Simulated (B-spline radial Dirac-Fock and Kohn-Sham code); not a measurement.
## Am⁴³⁺: eigenvalues, ΔSCF and the reference

System: the Am⁴³⁺ ion in the configuration [Kr] 4d10 4f6.

The density-functional columns are spherical, spin-unpolarised Dirac-Kohn-Sham results without Breit or QED terms: −ε is minus the orbital energy of the initial state and ΔSCF the difference of two total energies. The reference in the last column comes from relaxed Dirac-Fock hole states (ΔSCF) with Breit and QED corrections and a finite nucleus. All numbers are from a radial B-spline solver, in eV; a selection of levels is shown. The Kohn-Sham columns are given as differences from the reference. For the 1s level of heavy atoms much of the gap between ΔSCF and the reference is the Breit and QED part, -824.8 eV here; for other levels the error of the functional can be larger.

| level | LDA −ε − DF | LDA ΔSCF − DF | Dirac-Fock |
| --- | --- | --- | --- |
| 1s | -14.0 | +825.2 | 126801.2 |
| 2s | -209.5 | -26.3 | 25632.4 |
| 2p1/2 | -130.0 | +103.5 | 24771.8 |
| 2p3/2 | -179.2 | +4.0 | 20329.2 |
| 3s | -136.9 | -66.0 | 7923.8 |
| 3p1/2 | -110.4 | -34.7 | 7536.8 |
| 3p3/2 | -111.4 | -44.7 | 6484.2 |
| 3d3/2 | -86.4 | -9.2 | 5885.7 |
| 3d5/2 | -89.7 | -15.3 | 5678.3 |
| 4s | -74.5 | -36.6 | 3261.8 |
| 4p1/2 | -61.6 | -23.3 | 3084.4 |
| 4p3/2 | -61.6 | -26.5 | 2772.8 |
| 4d3/2 | -42.0 | -6.0 | 2492.7 |
| 4d5/2 | -42.7 | -7.4 | 2433.2 |
| 4f | -35.7 | +2.2 | 2088.9 |

Values without a named source are computed, but for edge energies of neutral atoms, which are taken from tables.
